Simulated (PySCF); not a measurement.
PySCF input for Mg(Et)(SeH) (C₂H₆MgSe), SMILES C[CH2][Mg][SeH], PBE/def2-TZVP. Geometry: B3LYP-D3(BJ)/def2-SVP. The structure was generated by enumeration; whether it is a known compound was not checked. Other conformers were not sampled.

```python
import numpy as np
from pyscf import gto, scf, dft, lo
from pyscf.data import radii
from pyscf.prop.polarizability import rks as pol

mol = gto.M(
    atom='''
    Mg   -0.10488940   -0.66254660   -0.18361158
    C    -0.73756249   -2.40996051   -1.17604055
    C    -1.61465039   -2.19291998   -2.42112108
    H    -1.27510851   -3.04022630   -0.44302981
    H     0.16376973   -2.99057534   -1.44805132
    H    -1.09693046   -1.60343143   -3.19757841
    H    -2.54792638   -1.65321457   -2.18417334
    H    -1.91504895   -3.14444225   -2.89792449
    Se    0.60828271    1.39467298    0.94222540
    H     1.36158261    0.58085064    1.92140255
    ''',
    basis='def2-TZVP',
    charge=0,
    spin=0,
    max_memory=1600,
    verbose=4,
)
mf = dft.RKS(mol, xc='pbe').density_fit(auxbasis='def2-universal-jkfit')
mf.grids.level = 3
mf.conv_tol = 1e-10
mf.max_cycle = 100
mf.kernel()
mf.analyze()

# [left out here: the lines that compute and print the populations, bond orders and multipoles]
```

Program output:

```
PySCF version 2.14.0

[INPUT] verbose = 4
[INPUT] num. atoms = 10
[INPUT] num. electrons = 64
[INPUT] charge = 0
[INPUT] spin (= nelec alpha-beta = 2S) = 0
[INPUT] symmetry False subgroup None
[INPUT] Mole.unit = angstrom
[INPUT] Symbol           X                Y                Z      unit          X                Y                Z       unit  Magmom
[INPUT]  1 Mg    -0.104889400000  -0.662546600000  -0.183611580000 AA   -0.198212239370  -1.252031618762  -0.346975599499 Bohr   0.0
[INPUT]  2 C     -0.737562490000  -2.409960510000  -1.176040550000 AA   -1.393791105852  -4.554165334917  -2.222394550883 Bohr   0.0
[INPUT]  3 C     -1.614650390000  -2.192919980000  -2.421121080000 AA   -3.051247024022  -4.144018175287  -4.575255755611 Bohr   0.0
[INPUT]  4 H     -1.275108510000  -3.040226300000  -0.443029810000 AA   -2.409605863002  -5.745195063700  -0.837205005918 Bohr   0.0
[INPUT]  5 H      0.163769730000  -2.990575340000  -1.448051320000 AA    0.309479937194  -5.651368347478  -2.736420409115 Bohr   0.0
[INPUT]  6 H     -1.096930460000  -1.603431430000  -3.197578410000 AA   -2.072898147093  -3.030046262220  -6.042547456722 Bohr   0.0
[INPUT]  7 H     -2.547926380000  -1.653214570000  -2.184173340000 AA   -4.814883043754  -3.124122762441  -4.127489421177 Bohr   0.0
[INPUT]  8 H     -1.915048950000  -3.144442250000  -2.897924490000 AA   -3.618918030636  -5.942134667011  -5.476283615770 Bohr   0.0
[INPUT]  9 Se     0.608282710000   1.394672980000   0.942225400000 AA    1.149487728208   2.635549965531   1.780547953609 Bohr   0.0
[INPUT] 10 H      1.361582610000   0.580850640000   1.921402550000 AA    2.573018228870   1.097648628878   3.630924594541 Bohr   0.0

nuclear repulsion = 241.321882499586
number of shells = 74
number of NR pGTOs = 296
number of NR cGTOs = 178
basis = def2-TZVP
ecp = {}


[settings echo left out]
init E= -2679.95707401044
  HOMO = -0.266662750760094  LUMO = -0.0915457452827972  gap/eV = 4.76518
 [note: these belong to the initial guess; at convergence E = -2680.9131, HOMO = -0.2025 and LUMO = -0.0630 hartree]
[...]
MO #109 energy= 1.50978104089794   occ= 0
MO #110 energy= 1.5257145992485    occ= 0
MO #111 energy= 1.62454747632096   occ= 0
MO #112 energy= 1.67793971315109   occ= 0
MO #113 energy= 1.7062074718631    occ= 0
MO #114 energy= 1.74661945276328   occ= 0
MO #115 energy= 1.75650368383248   occ= 0
MO #116 energy= 1.76521072453541   occ= 0
MO #117 energy= 1.7971198061907    occ= 0
MO #118 energy= 1.82958107189025   occ= 0
MO #119 energy= 1.85177932006755   occ= 0
MO #120 energy= 1.85563506791423   occ= 0
MO #121 energy= 1.88197272542776   occ= 0
MO #122 energy= 1.94813795189762   occ= 0
MO #123 energy= 1.95182680261491   occ= 0
MO #124 energy= 2.05977084355849   occ= 0
MO #125 energy= 2.07434049902977   occ= 0
MO #126 energy= 2.19691116275427   occ= 0
MO #127 energy= 2.25503012701419   occ= 0
MO #128 energy= 2.30469444928659   occ= 0
MO #129 energy= 2.31215327898294   occ= 0
MO #130 energy= 2.31251820515925   occ= 0
MO #131 energy= 2.33222373012699   occ= 0
MO #132 energy= 2.36121010178275   occ= 0
MO #133 energy= 2.44703461150669   occ= 0
MO #134 energy= 2.48072807033313   occ= 0
MO #135 energy= 2.50210592057115   occ= 0
MO #136 energy= 2.55986223595881   occ= 0
MO #137 energy= 2.61703043490401   occ= 0
MO #138 energy= 2.69350239671424   occ= 0
MO #139 energy= 2.74194424697767   occ= 0
MO #140 energy= 2.80435760524902   occ= 0
MO #141 energy= 2.83016792851102   occ= 0
MO #142 energy= 2.95005415060066   occ= 0
MO #143 energy= 2.99782638213057   occ= 0
MO #144 energy= 3.01139740839764   occ= 0
MO #145 energy= 3.02917223568309   occ= 0
MO #146 energy= 3.10627782491762   occ= 0
MO #147 energy= 3.12823809524124   occ= 0
MO #148 energy= 3.15007826469895   occ= 0
MO #149 energy= 3.21906773969928   occ= 0
MO #150 energy= 3.2343493793874    occ= 0
MO #151 energy= 3.32385256987121   occ= 0
MO #152 energy= 3.38426555922651   occ= 0
MO #153 energy= 3.40980137073301   occ= 0
MO #154 energy= 3.45331544838062   occ= 0
MO #155 energy= 3.49151697139115   occ= 0
MO #156 energy= 3.49410523163633   occ= 0
MO #157 energy= 3.5073770179514    occ= 0
MO #158 energy= 3.61617106356432   occ= 0
MO #159 energy= 3.64041819561244   occ= 0
MO #160 energy= 3.66959343248537   occ= 0
MO #161 energy= 3.78699541754508   occ= 0
MO #162 energy= 3.81984365805203   occ= 0
MO #163 energy= 3.88198808889756   occ= 0
MO #164 energy= 4.09210235903469   occ= 0
MO #165 energy= 4.19204806191697   occ= 0
MO #166 energy= 4.24803411302075   occ= 0
MO #167 energy= 4.31119553925761   occ= 0
MO #168 energy= 4.39542376573468   occ= 0
MO #169 energy= 4.65457265606015   occ= 0
MO #170 energy= 4.93450756356466   occ= 0
MO #171 energy= 6.29820278983824   occ= 0
MO #172 energy= 6.2985747298043    occ= 0
MO #173 energy= 6.34680918577986   occ= 0
MO #174 energy= 6.35573761027994   occ= 0
MO #175 energy= 6.47596331093295   occ= 0
MO #176 energy= 6.62205326030395   occ= 0
MO #177 energy= 21.9111828473567   occ= 0
MO #178 energy= 21.9880199880611   occ= 0
 ** Mulliken pop on meta-lowdin orthogonal AOs  **
 ** Mulliken pop  **
pop of  0 Mg 1s           1.99998
pop of  0 Mg 2s           1.99960
pop of  0 Mg 3s           0.72217
pop of  0 Mg 4s           0.00723
pop of  0 Mg 5s           0.00025
pop of  0 Mg 2px          1.99966
pop of  0 Mg 2py          1.99974
pop of  0 Mg 2pz          1.99967
pop of  0 Mg 3px          0.01947
pop of  0 Mg 3py          0.01486
pop of  0 Mg 3pz          0.01369
pop of  0 Mg 4px          0.00156
pop of  0 Mg 4py          0.00735
pop of  0 Mg 4pz          0.00287
pop of  0 Mg 5px          0.00130
pop of  0 Mg 5py          0.00394
pop of  0 Mg 5pz          0.00200
pop of  0 Mg 3dxy         0.00034
pop of  0 Mg 3dyz         0.00035
pop of  0 Mg 3dz^2        0.00018
pop of  0 Mg 3dxz         0.00009
pop of  0 Mg 3dx2-y2      0.00026
pop of  0 Mg 4dxy         0.00276
pop of  0 Mg 4dyz         0.00275
pop of  0 Mg 4dz^2        0.00167
pop of  0 Mg 4dxz         0.00114
pop of  0 Mg 4dx2-y2      0.00123
pop of  0 Mg 5dxy         0.00025
pop of  0 Mg 5dyz         0.00025
pop of  0 Mg 5dz^2        0.00035
pop of  0 Mg 5dxz         0.00019
pop of  0 Mg 5dx2-y2      0.00047
pop of  1 C 1s            1.99985
pop of  1 C 2s            1.14205
pop of  1 C 3s            0.00575
pop of  1 C 4s            0.00124
pop of  1 C 5s            0.00023
pop of  1 C 2px           1.10386
pop of  1 C 2py           1.32909
pop of  1 C 2pz           1.10193
pop of  1 C 3px           0.00222
pop of  1 C 3py           0.01239
pop of  1 C 3pz           0.00378
pop of  1 C 4px           0.00067
pop of  1 C 4py           0.00017
pop of  1 C 4pz           0.00065
pop of  1 C 3dxy          0.00075
pop of  1 C 3dyz          0.00107
pop of  1 C 3dz^2         0.00039
pop of  1 C 3dxz          0.00061
pop of  1 C 3dx2-y2       0.00031
pop of  1 C 4dxy          0.00045
pop of  1 C 4dyz          0.00045
pop of  1 C 4dz^2         0.00015
pop of  1 C 4dxz          0.00023
pop of  1 C 4dx2-y2       0.00010
pop of  1 C 4f-3          0.00021
pop of  1 C 4f-2          0.00045
pop of  1 C 4f-1          0.00002
pop of  1 C 4f+0          0.00005
pop of  1 C 4f+1          0.00034
pop of  1 C 4f+2          0.00016
pop of  1 C 4f+3          0.00002
pop of  2 C 1s            1.99985
pop of  2 C 2s            1.03520
pop of  2 C 3s            0.00224
pop of  2 C 4s            0.00087
pop of  2 C 5s            0.00003
pop of  2 C 2px           1.09273
pop of  2 C 2py           1.12887
pop of  2 C 2pz           1.06445
pop of  2 C 3px           0.00174
pop of  2 C 3py           0.00114
pop of  2 C 3pz           0.00186
pop of  2 C 4px           0.00033
pop of  2 C 4py           0.00019
pop of  2 C 4pz           0.00049
pop of  2 C 3dxy          0.00094
pop of  2 C 3dyz          0.00110
pop of  2 C 3dz^2         0.00047
pop of  2 C 3dxz          0.00076
pop of  2 C 3dx2-y2       0.00039
pop of  2 C 4dxy          0.00012
pop of  2 C 4dyz          0.00014
pop of  2 C 4dz^2         0.00012
pop of  2 C 4dxz          0.00012
pop of  2 C 4dx2-y2       0.00014
pop of  2 C 4f-3          0.00034
pop of  2 C 4f-2          0.00061
pop of  2 C 4f-1          0.00003
pop of  2 C 4f+0          0.00009
pop of  2 C 4f+1          0.00043
pop of  2 C 4f+2          0.00035
pop of  2 C 4f+3          0.00006
pop of  3 H 1s            0.89316
pop of  3 H 2s            0.00284
pop of  3 H 3s            0.00207
pop of  3 H 2px           0.00018
pop of  3 H 2py           0.00045
pop of  3 H 2pz           0.00034
pop of  4 H 1s            0.89318
pop of  4 H 2s            0.00284
pop of  4 H 3s            0.00207
pop of  4 H 2px           0.00040
pop of  4 H 2py           0.00043
pop of  4 H 2pz           0.00014
pop of  5 H 1s            0.88986
pop of  5 H 2s            0.00313
pop of  5 H 3s            0.00216
pop of  5 H 2px           0.00019
pop of  5 H 2py           0.00019
pop of  5 H 2pz           0.00036
pop of  6 H 1s            0.88991
pop of  6 H 2s            0.00312
pop of  6 H 3s            0.00216
pop of  6 H 2px           0.00047
pop of  6 H 2py           0.00017
pop of  6 H 2pz           0.00011
pop of  7 H 1s            0.88609
pop of  7 H 2s            0.00361
pop of  7 H 3s            0.00243
pop of  7 H 2px           0.00011
pop of  7 H 2py           0.00048
pop of  7 H 2pz           0.00017
pop of  8 Se 1s           1.99997
pop of  8 Se 2s           1.99959
pop of  8 Se 3s           1.99861
pop of  8 Se 4s           1.84479
pop of  8 Se 5s           0.00605
pop of  8 Se 6s           0.00162
pop of  8 Se 2px          1.99998
pop of  8 Se 2py          1.99998
pop of  8 Se 2pz          1.99998
pop of  8 Se 3px          1.99977
pop of  8 Se 3py          1.99976
pop of  8 Se 3pz          1.99976
pop of  8 Se 4px          1.71097
pop of  8 Se 4py          1.60011
pop of  8 Se 4pz          1.52342
pop of  8 Se 5px          0.00583
pop of  8 Se 5py          0.00189
pop of  8 Se 5pz          0.00589
pop of  8 Se 6px          0.00029
pop of  8 Se 6py          0.00115
pop of  8 Se 6pz          0.00044
pop of  8 Se 3dxy         1.99976
pop of  8 Se 3dyz         1.99973
pop of  8 Se 3dz^2        1.99977
pop of  8 Se 3dxz         1.99976
pop of  8 Se 3dx2-y2      1.99978
pop of  8 Se 4dxy         0.00814
pop of  8 Se 4dyz         0.00909
pop of  8 Se 4dz^2        0.00171
pop of  8 Se 4dxz         0.00153
pop of  8 Se 4dx2-y2      0.00638
pop of  8 Se 5dxy         0.00174
pop of  8 Se 5dyz         0.00139
pop of  8 Se 5dz^2        0.00067
pop of  8 Se 5dxz         0.00031
pop of  8 Se 5dx2-y2      0.00116
pop of  8 Se 6dxy         0.00006
pop of  8 Se 6dyz         0.00004
pop of  8 Se 6dz^2        0.00004
pop of  8 Se 6dxz         0.00003
pop of  8 Se 6dx2-y2      0.00003
pop of  8 Se 4f-3         0.00012
pop of  8 Se 4f-2         0.00053
pop of  8 Se 4f-1         0.00004
pop of  8 Se 4f+0         0.00015
pop of  8 Se 4f+1         0.00027
pop of  8 Se 4f+2         0.00033
pop of  8 Se 4f+3         0.00021
pop of  9 H 1s            0.92059
pop of  9 H 2s            0.00535
pop of  9 H 3s            0.00066
pop of  9 H 2px           0.00139
pop of  9 H 2py           0.00136
pop of  9 H 2pz           0.00174
 [note: PySCF takes these on meta-Lowdin orbitals]
 ** Mulliken atomic charges  **
charge of    0Mg =      1.19236
charge of    1C =     -0.70963
charge of    2C =     -0.33619
charge of    3H =      0.10096
charge of    4H =      0.10094
charge of    5H =      0.10411
charge of    6H =      0.10406
charge of    7H =      0.10712
charge of    8Se =     -0.73265
charge of    9H =      0.06891
Dipole moment(X, Y, Z, Debye): -0.27906, -1.69367, -0.49985
Mulliken charges [ 0.6313 -0.5289 -0.3565  0.1344  0.1344  0.1172  0.1172  0.1157 -0.4829
  0.1181] spin [0. 0. 0. 0. 0. 0. 0. 0. 0. 0.]
lowdin charges [ 0.2468 -0.532  -0.3622  0.1372  0.1372  0.1217  0.1217  0.1135 -0.0554
  0.0715] spin [0. 0. 0. 0. 0. 0. 0. 0. 0. 0.]
meta_lowdin charges [ 1.1924 -0.7096 -0.3362  0.101   0.1009  0.1041  0.1041  0.1071 -0.7326
  0.0689] spin [0. 0. 0. 0. 0. 0. 0. 0. 0. 0.]
IAO charges [ 1.3056 -0.8188 -0.4211  0.1277  0.1277  0.1321  0.1321  0.1336 -0.773
  0.0541] spin [0. 0. 0. 0. 0. 0. 0. 0. 0. 0.]
bond order Mg1-C2: Mayer 0.848, Wiberg (Lowdin) 0.889
bond order Mg1-C3: Mayer 0.015, Wiberg (Lowdin) 0.151
bond order C2-C3: Mayer 0.986, Wiberg (Lowdin) 1.386
bond order C2-H4: Mayer 0.934, Wiberg (Lowdin) 0.870
bond order C2-H5: Mayer 0.934, Wiberg (Lowdin) 0.870
bond order C3-H6: Mayer 0.968, Wiberg (Lowdin) 0.904
bond order C3-H7: Mayer 0.968, Wiberg (Lowdin) 0.904
bond order C3-H8: Mayer 0.960, Wiberg (Lowdin) 0.909
bond order Mg1-Se9: Mayer 0.957, Wiberg (Lowdin) 1.568
bond order Mg1-H10: Mayer 0.021, Wiberg (Lowdin) 0.110
bond order Se9-H10: Mayer 0.948, Wiberg (Lowdin) 0.988
dipole / D [-0.2791 -1.6937 -0.4999] traceless quadrupole (Buckingham) / D A [[ 2.8042 -4.8663  0.257 ]
 [-4.8663 -4.9502 -7.2275]
 [ 0.257  -7.2275  2.146 ]]
ESP charges [ 0.5263 -0.1295  0.0314 -0.0289 -0.0276 -0.0115 -0.0087 -0.0145 -0.43
  0.0929]
Isotropic polarizability 88.7712226126
Polarizability anisotropy 17.49125692
 [note: both in bohr^3. PySCF forms this anisotropy from the diagonal elements alone, so it depends on the axes; the off-diagonal elements are large here (xy 13.5, xz 10.4, yz 20.6), and the true, rotation-invariant anisotropy is much larger]
```

The calculation finished and met its thresholds.

Cost: about 40 core-seconds (a rough figure).
